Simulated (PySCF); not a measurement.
NICS in rings of unrelated molecules.

Definitions: NICS(0) = −σiso at the ring centroid; NICS(1) = −σiso and NICS(1)zz = −σzz at ±1 Å along the ring normal z. Level: GIAO PBE0/pcSseg-1 (PySCF, non-relativistic, gas phase) on the GFN2-xTB geometries, one conformer each. Atom numbers follow the mapped SMILES.

Problem. Order these rings by mean NICS(1)zz, lowest (most negative) first (ppm).
A. ring C3–C4–P5–C6–O7 in `[CH3:1][O:2][c:3]1[cH:4][p:5][cH:6][o:7]1`
B. ring C4–C5–C6 in `[CH3:1][C:2](=[O:3])[C@@H:4]1[CH2:5][C@@H:6]1[N:7]([SiH3:8])[SiH3:9]`
C. ring C4–O5–C6–C7 in `[O:1]=[CH:2][O:3][C@@H:4]1[O:5][CH2:6][C@@H:7]1[CH:8]=[O:9]`
D. ring C3–C4–C5–C7–C8–C9 in `[N:1]#[C:2][c:3]1[cH:4][c:5]([Cl:6])[cH:7][cH:8][c:9]1[CH:10]([F:11])[F:12]`
E. ring C6–C7–C8–S9 in `[O:1]=[CH:2][SiH2:3][O:4]/[CH:5]=[C:6]1\[CH2:7][CH2:8][S:9]1`
F. ring Si5–O6–C7–C8–S9 in `[O:1]=[CH:2]/[CH:3]=[CH:4]/[Si@H:5]1[O:6][CH2:7][CH2:8][S:9]1`
G. ring C2–C3–C4–S5–C6–C7 in `[CH3:1][c:2]1[cH:3][cH:4][s+:5][cH:6][cH:7]1` (charge +1)

Solution. D (-25.6), G (-24.1), A (-23.1), B (-19.9), F (-4.8), C (3.9), E (6.1).

```
                              SMILES                                                       ring  NICS(0)  NICS(1)  NICS(1)zz  HOMA  rms pucker (Å)  ring atoms with four or more neighbours
                N#Cc1cc(Cl)ccc1C(F)F           6-membered carbocycle; formal bonds all aromatic     -9.3    -11.0      -25.6  0.99            0.00                                        0
                        Cc1cc[s+]cc1          6-membered ring with S; formal bonds all aromatic     -7.2    -10.4      -24.1  0.93            0.01                                        0
                           COc1cpco1    5-membered ring with O and P; formal bonds all aromatic    -11.3     -9.9      -23.1  0.46            0.00                                        0
CC(=O)[C@@H]1C[C@@H]1N([SiH3])[SiH3]             3-membered carbocycle; formal bonds all single    -41.3     -8.0      -19.9     –            0.00                                        3
                O=C/C=C/[Si@H]1OCCS1  5-membered ring with O, S and Si; formal bonds all single     -8.6     -4.1       -4.8     –            0.17                                        3
             O=CO[C@@H]1OC[C@@H]1C=O            4-membered ring with O; formal bonds all single     -1.3      0.5        3.9     –            0.02                                        3
                O=C[SiH2]O/C=C1\CCS1            4-membered ring with S; formal bonds all single     -0.4      0.3        6.1     –            0.00                                        2
```

NICS(0) gives another order. The isotropic NICS(1) gives another order. HOMA uses Krygowski's 1993 parameters; it is left out where a ring has a four-coordinate atom, a triple bond, no multiple bond or a kind of bond without parameters. NICS(1) and NICS(1)zz are means over the two faces.

Timing: 7 timed runs behind this (PBE0/pcSseg-1 NMR shielding; inputs of 12 to 22 atoms) took 11 s to 2.5 min of wall time each (median 63 s), on one thread of various AMD EPYC, Arm Neoverse and Intel Xeon processors. The hosts were shared, so the times are rough.
